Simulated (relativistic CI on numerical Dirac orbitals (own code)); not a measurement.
**Electric-dipole lines of Cf²⁹⁺**

These numbers are calculated, not measured: Dirac-Coulomb-Breit CI, separate exchange-only KLI orbitals for each configuration, model QED, unscaled Slater integrals (own radial code, finite nucleus).

CI space (outside the closed core [Kr] 4d10 4f14): 5s2.5p6.5d, 5s2.5p6.5f, 5s2.5p5.5d2, 5s2.5p6.6s, 5s2.5p6.5g, 5s.5p6.5d2, 5s2.5p5.5d.5f, 5s2.5p6.6p, 5s2.5p5.5d.5g, 5s.5p6.5d.5f, 5s2.5p6.6d, 5s2.5p5.5d.6s, 5p6.5d3, 5p5.5d4, 5p5.5d3.5f. Double excitations out of closed p, d and f shells are left out; levels of such configurations are missing from the list, as are those of other unlisted configurations, and high levels can miss mixing partners. These lack a partner that the ground configuration has and come out too high: 5s2.5p5.5d.5g, 5s2.5p5.5d.6s.

```csv
λ vac (nm),Lower,Upper,A (s⁻¹),E lower (eV),E upper (eV)
3.9088,5s2.5p6.5d 2D_3/2 [1],5s2.5p5.5d.6s 2F°_5/2 [120],1.34e+12,0.000,317.192
3.9372,5s2.5p6.5d 2D_5/2 [2],5s2.5p5.5d.6s 2F°_7/2 [141],1.28e+12,17.425,332.328
5.1924,5s2.5p6.5d 2D_3/2 [1],5s2.5p5.5d2 2D°_3/2 [42],1.93e+12,0.000,238.778
5.2141,5s2.5p6.5d 2D_5/2 [2],5s2.5p5.5d2 2F°_7/2 [47],7.38e+11,17.425,255.210
5.2307,5s2.5p6.5d 2D_3/2 [1],5s2.5p5.5d2 2D°_3/2 [40],2.69e+12,0.000,237.030
5.2679,5s2.5p6.5d 2D_5/2 [2],5s2.5p5.5d2 2P°_3/2 [46],2.89e+12,17.425,252.784
5.2861,5s2.5p6.5d 2D_3/2 [1],5s2.5p5.5d2 2P°_1/2 [37],3.42e+12,0.000,234.546
5.2968,5s2.5p6.5d 2D_5/2 [2],5s2.5p5.5d2 2F°_7/2 [45],2.49e+12,17.425,251.498
5.3089,5s2.5p6.5d 2D_5/2 [2],5s2.5p5.5d2 2D°_5/2 [44],3.33e+12,17.425,250.964
5.4928,5s2.5p6.5f 2F°_7/2 [33],5s2.5p5.5d.5f 2G_9/2 [173],1.68e+12,179.647,405.370
5.5040,5s2.5p6.5f 2F°_5/2 [32],5s2.5p5.5d.5f 2G_7/2 [172],2.09e+12,178.121,403.385
5.5839,5s2.5p6.5d 2D_3/2 [1],5s2.5p5.5d2 4G°_5/2 [35],1.15e+12,0.000,222.038
6.2438,5s2.5p5.5d2 4D°_3/2 [3],5s.5p6.5d2 4F_3/2 [114],1.13e+12,116.987,315.558
6.2591,5s2.5p5.5d2 4D°_1/2 [4],5s.5p6.5d2 4F_3/2 [114],9.96e+11,117.472,315.558
6.3064,5s2.5p5.5d2 4F°_5/2 [5],5s.5p6.5d2 4F_5/2 [116],7.38e+11,119.443,316.044
6.3430,5s2.5p5.5d2 2H°_11/2 [13],5s.5p6.5d2 4F_9/2 [143],7.10e+11,137.551,333.018
6.3447,5s2.5p5.5d2 2G°_7/2 [6],5s.5p6.5d2 4F_5/2 [116],8.84e+11,120.629,316.044
6.4236,5s2.5p5.5d2 4G°_9/2 [9],5s.5p6.5d2 4F_7/2 [134],7.44e+11,134.672,327.686
6.8072,5s2.5p5.5d2 2H°_11/2 [13],5s2.5p5.5d.5f 2I_13/2 [125],5.01e+11,137.551,319.688
6.8605,5s2.5p5.5d2 2G°_9/2 [19],5s2.5p5.5d.5f 2H_11/2 [132],6.77e+11,143.184,323.906
6.9607,5s2.5p6.5d 2D_3/2 [1],5s2.5p6.5f 2F°_5/2 [32],1.50e+12,0.000,178.121
7.0200,5s2.5p5.5d2 2G°_7/2 [6],5s2.5p5.5d.5f 2G_9/2 [75],7.24e+11,120.629,297.245
7.0218,5s2.5p5.5d2 4F°_5/2 [5],5s2.5p5.5d.5f 4G_7/2 [72],1.17e+12,119.443,296.013
7.0781,5s2.5p5.5d2 2H°_9/2 [43],5s2.5p5.5d.5f 2H_11/2 [188],1.38e+12,239.962,415.129
7.0783,5s2.5p5.5d2 2G°_7/2 [6],5s2.5p5.5d.5f 2H_9/2 [71],7.11e+11,120.629,295.790
7.1358,5s2.5p5.5d2 2H°_11/2 [13],5s2.5p5.5d.5f 4H_13/2 [103],1.00e+12,137.551,311.300
7.1444,5s2.5p5.5d2 4G°_9/2 [9],5s2.5p5.5d.5f 4H_11/2 [95],8.36e+11,134.672,308.211
7.1497,5s2.5p5.5d2 2G°_7/2 [14],5s2.5p5.5d.5f 2H_9/2 [104],1.01e+12,138.290,311.702
7.1602,5s2.5p6.5d 2D_3/2 [1],5s2.5p5.5d2 2D°_5/2 [31],5.03e+11,0.000,173.158
7.1716,5s2.5p5.5d2 2G°_9/2 [19],5s2.5p5.5d.5f 4G_11/2 [117],1.08e+12,143.184,316.066
7.1820,5s2.5p5.5d2 4D°_3/2 [3],5s2.5p5.5d.5f 4F_5/2 [62],8.60e+11,116.987,289.620
7.2592,5s2.5p5.5d2 2F°_7/2 [16],5s2.5p5.5d.5f 2G_9/2 [105],6.86e+11,141.272,312.068
7.2770,5s2.5p5.5d2 4D°_7/2 [10],5s2.5p5.5d.5f 4G_9/2 [89],4.81e+11,135.008,305.385
7.3659,5s2.5p5.5d2 2G°_9/2 [25],5s2.5p5.5d.5f 2H_11/2 [132],1.21e+12,155.584,323.906
7.4013,5s2.5p5.5d2 4G°_11/2 [22],5s2.5p5.5d.5f 2I_13/2 [125],1.41e+12,152.172,319.688
7.4371,5s2.5p5.5d2 2G°_9/2 [48],5s2.5p5.5d.5f 2I_11/2 [199],1.42e+12,256.831,423.542
7.4462,5s2.5p5.5d2 2F°_7/2 [45],5s2.5p5.5d.5f 4F_9/2 [195],1.39e+12,251.498,418.004
7.6428,5s2.5p6.5d 2D_5/2 [2],5s2.5p6.5f 2F°_7/2 [33],1.13e+12,17.425,179.647
7.6598,5s2.5p6.5f 2F°_5/2 [32],5s2.5p5.5d.5f 2G_7/2 [153],1.18e+12,178.121,339.985
7.8641,5s2.5p5.5d2 4G°_9/2 [9],5s2.5p5.5d.5f 2H_11/2 [67],3.66e+11,134.672,292.331
7.9613,5s2.5p6.5d 2D_5/2 [2],5s2.5p5.5d2 2D°_5/2 [31],1.03e+12,17.425,173.158
8.0026,5s2.5p6.5d 2D_5/2 [2],5s2.5p5.5d2 2P°_3/2 [30],9.56e+11,17.425,172.355
8.0298,5s2.5p6.5f 2F°_7/2 [33],5s2.5p6.5g 2G_9/2 [146],1.57e+12,179.647,334.052
8.1543,5s2.5p6.5d 2D_3/2 [1],5s2.5p5.5d2 2D°_3/2 [21],8.53e+11,0.000,152.048
8.3585,5s2.5p6.5d 2D_3/2 [1],5s2.5p5.5d2 2F°_5/2 [20],3.26e+11,0.000,148.334
```

Terms are leading LS components. Brackets give the number of a level in order of energy, since labels repeat. The list gives strong lines, with weight on those to low levels, without lines whose two gauges differ by over a factor of 2.5, among the lowest 200 of 1745 levels, so that lines to higher ones, which can be the strongest, are missing. Levels whose partners in the same complex of configurations lie outside the list can be far off, and so can their lines. Rates are taken at the computed energies, electric ones in the length gauge.

At this charge energies of transitions that change n are usually good to better than 1 %, and those within a shell (Δn = 0) to a few per cent.

LS names give the leading component of a level, which can be under half, so a name can repeat, a term be missing and a line seem to break the LS rules.

The run behind this needed 2.1 s on one thread of Arm Neoverse V2. The host was shared, so the time is rough.
